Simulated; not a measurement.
Reactions of C$_{3}$H$_{7}$BFN (`BC(=C)NCF`).

Gas-phase electronic energies from the program, PBE0-D4/def2-TZVP geometries. CCSD(T)/CBS adds triple-zeta CCSD(T) − MP2 to the extrapolated MP2 energy (def2 sets, frozen cores). This one scheme is used for every species. For Ge outer-core shells are correlated without core-valence functions, which leaves a few kJ/mol of doubt a bond. Scalar relativity is left out up to krypton. One conformer a species, not always the lowest.

(1) Order these by ΔE at CCSD(T)/CBS, lowest first. (An estimate is asked.)
A. `BC(=C)NCF` + `[OH][GeH3]` → `[BH2][GeH2][OH]` + `C=CNCF`
B. `BC(=C)NCF` + `C[SiH2]N` → `BN[SiH2]C` + `C=CNCF`
C. `BC(=C)NCF` + `N[SiH3]` → `B[SiH2]N` + `C=CNCF`
D. `BC(=C)NCF` + HCl → `BC(=C)Cl` + `NCF`

Largest T1 diagnostic: 0.012, for `BC(=C)NCF`.

Answers

(1) B (-27.3 kcal/mol), D (+3.9 kcal/mol), A (+9.1 kcal/mol), C (+12.8 kcal/mol).

Wall-clock times of runs on species here: PBE0-D4/def2-TZVP vibrational analysis (10 runs), 1.5 s to 3.8 min each. They ran on 2 to 4 threads of various Arm Neoverse and Intel Xeon processors (where recorded). Some shared hosts; development build.
